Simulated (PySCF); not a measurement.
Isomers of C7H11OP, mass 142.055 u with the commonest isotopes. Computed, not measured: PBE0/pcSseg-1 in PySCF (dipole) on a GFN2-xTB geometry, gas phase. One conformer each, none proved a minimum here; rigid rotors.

Question: Order these by rotational constant A, largest first.
A. `[CH3:1]/[CH:2]=[CH:3]\[P:4]1(=[O:5])[CH2:6][CH:7]=[CH:8][CH2:9]1` with C2–C3–P4–O5 51°, C3–P4–C6–C7 82°, P4–C6–C7–C8 19°, C7–C8–C9–P4 -19°, C3–P4–C9–C8 -81°
B. `[CH3:1][CH2:2][CH2:3][PH:4][c:5]1[cH:6][cH:7][cH:8][o:9]1` with C1–C2–C3–P4 63°, C2–C3–P4–C5 167°, C3–P4–C5–C6 -108°
C. `[CH3:1][O:2][c:3]1[pH:4][cH:5][c:6]([CH3:7])[c:8]1[CH3:9]` with C1–O2–C3–P4 -10°
D. `[CH2:1]=[CH:2][P:3]([C:4]#[C:5][CH3:6])[CH2:7][O:8][CH3:9]` with C1–C2–P3–C4 -29°, C2–P3–C7–O8 -71°, P3–C7–O8–C9 -176°
E. `[CH2:1]=[CH:2][C:3]1=[C:4]([CH:5]([CH3:6])[CH3:7])[P@@H:8]1=[O:9]` with C1–C2–C3–C4 177°, C3–C4–C5–C6 123°
F. `[CH3:1][C@H:2]1[CH:3]=[CH:4][P@@:5]([CH3:6])(=[O:7])[CH:8]=[CH:9]1` with C1–C2–C3–C4 158°, C3–C4–P5–C6 88°, C4–P5–C8–C9 22°, C1–C2–C9–C8 -158°
G. `[CH3:1][O:2][CH:3]1[CH:4]=[CH:5][P:6]([CH3:7])[CH:8]=[CH:9]1` with C1–O2–C3–C4 160°, O2–C3–C4–C5 169°, C4–C5–P6–C7 -139°, C5–P6–C8–C9 40°, O2–C3–C9–C8 -166°

Answer: B (4173 MHz), G (3747 MHz), F (2836 MHz), A (2424 MHz), C (2205 MHz), D (2012 MHz), E (1744 MHz).

Question: Order these by out-of-plane moment Σ m c² = (Ia + Ib − Ic)/2, smallest first.
A. `[CH3:1][CH2:2][CH2:3][PH:4][c:5]1[cH:6][cH:7][cH:8][o:9]1` with C1–C2–C3–P4 63°, C2–C3–P4–C5 167°, C3–P4–C5–C6 -108°
B. `[CH3:1][O:2][CH:3]1[CH:4]=[CH:5][P:6]([CH3:7])[CH:8]=[CH:9]1` with C1–O2–C3–C4 160°, O2–C3–C4–C5 169°, C4–C5–P6–C7 -139°, C5–P6–C8–C9 40°, O2–C3–C9–C8 -166°
C. `[CH3:1]/[CH:2]=[CH:3]\[P:4]1(=[O:5])[CH2:6][CH:7]=[CH:8][CH2:9]1` with C2–C3–P4–O5 51°, C3–P4–C6–C7 82°, P4–C6–C7–C8 19°, C7–C8–C9–P4 -19°, C3–P4–C9–C8 -81°
D. `[CH2:1]=[CH:2]/[C:3]([O:4][CH3:5])=[P:6]\[CH:7]1[CH2:8][CH2:9]1` with C1–C2–C3–O4 2°, C2–C3–O4–C5 179°, C3–P6–C7–C8 -156°
E. `[CH2:1]=[CH:2][C:3]1=[C:4]([CH:5]([CH3:6])[CH3:7])[P@@H:8]1=[O:9]` with C1–C2–C3–C4 177°, C3–C4–C5–C6 123°
F. `[CH2:1]=[CH:2][P:3]([C:4]#[C:5][CH3:6])[CH2:7][O:8][CH3:9]` with C1–C2–P3–C4 -29°, C2–P3–C7–O8 -71°, P3–C7–O8–C9 -176°
G. `[CH3:1][O:2][c:3]1[pH:4][cH:5][c:6]([CH3:7])[c:8]1[CH3:9]` with C1–O2–C3–P4 -10°
H. `[CH3:1][C@H:2]1[CH:3]=[CH:4][P@@:5]([CH3:6])(=[O:7])[CH:8]=[CH:9]1` with C1–C2–C3–C4 158°, C3–C4–P5–C6 88°, C4–P5–C8–C9 22°, C1–C2–C9–C8 -158°

Answer: G (6.81 u·Å²), D (17.84 u·Å²), B (29.15 u·Å²), F (46.14 u·Å²), A (47.76 u·Å²), E (64.06 u·Å²), H (71.46 u·Å²), C (85.66 u·Å²).

Question: Order these by rotational constant B, largest first.
A. `[CH3:1]/[CH:2]=[CH:3]\[P:4]1(=[O:5])[CH2:6][CH:7]=[CH:8][CH2:9]1` with C2–C3–P4–O5 51°, C3–P4–C6–C7 82°, P4–C6–C7–C8 19°, C7–C8–C9–P4 -19°, C3–P4–C9–C8 -81°
B. `[CH3:1][CH2:2][CH2:3][PH:4][c:5]1[cH:6][cH:7][cH:8][o:9]1` with C1–C2–C3–P4 63°, C2–C3–P4–C5 167°, C3–P4–C5–C6 -108°
C. `[CH3:1][O:2][c:3]1[pH:4][cH:5][c:6]([CH3:7])[c:8]1[CH3:9]` with C1–O2–C3–P4 -10°
D. `[CH2:1]=[CH:2]/[C:3]([O:4][CH3:5])=[P:6]\[CH:7]1[CH2:8][CH2:9]1` with C1–C2–C3–O4 2°, C2–C3–O4–C5 179°, C3–P6–C7–C8 -156°
E. `[CH3:1][O:2][CH:3]1[CH:4]=[CH:5][P:6]([CH3:7])[CH:8]=[CH:9]1` with C1–O2–C3–C4 160°, O2–C3–C4–C5 169°, C4–C5–P6–C7 -139°, C5–P6–C8–C9 40°, O2–C3–C9–C8 -166°
F. `[CH2:1]=[CH:2][C:3]1=[C:4]([CH:5]([CH3:6])[CH3:7])[P@@H:8]1=[O:9]` with C1–C2–C3–C4 177°, C3–C4–C5–C6 123°
G. `[CH2:1]=[CH:2][P:3]([C:4]#[C:5][CH3:6])[CH2:7][O:8][CH3:9]` with C1–C2–P3–C4 -29°, C2–P3–C7–O8 -71°, P3–C7–O8–C9 -176°

Answer: C (1161 MHz), A (1059 MHz), F (968.7 MHz), D (935.5 MHz), E (797.3 MHz), G (728.4 MHz), B (644.5 MHz).

```csv
SMILES,point group,Ia (u·Å²),Ib (u·Å²),Ic (u·Å²),κ,μa (D),μb (D),μc (D)
CCCPc1ccco1,C1,121.11,784.12,809.70,-0.99,0.15,0.30,1.47
C=CP(C#CC)COC,C1,251.13,693.85,852.71,-0.81,0.80,1.51,2.07
COc1[pH]cc(C)c1C,C1,229.16,435.18,650.73,-0.46,0.37,0.08,0.67
COC1C=CP(C)C=C1,C1,134.86,633.89,710.45,-0.94,0.12,0.77,0.27
C=C/C(OC)=P\C1CC1,C1,229.46,540.25,734.04,-0.67,0.12,0.58,0.04
C=CC1=C(C(C)C)[P@@H]1=O,C1,289.77,521.73,683.37,-0.54,0.81,3.90,1.61
C[C@H]1C=C[P@@](C)(=O)C=C1,near Cs,178.20,522.34,557.62,-0.94,4.37,0.03,2.76
C/C=C\P1(=O)CC=CC1,C1,208.50,477.10,514.29,-0.89,0.78,3.56,0.77
```

Time and hardware: 8 timed runs behind this (PBE0/pcSseg-1 NMR shielding; inputs of 20 atoms) needed 34 s to 2.4 min of wall time each (median 50 s), on one thread of various Arm Neoverse and Intel Xeon processors (where recorded). Some hosts were shared with other jobs.
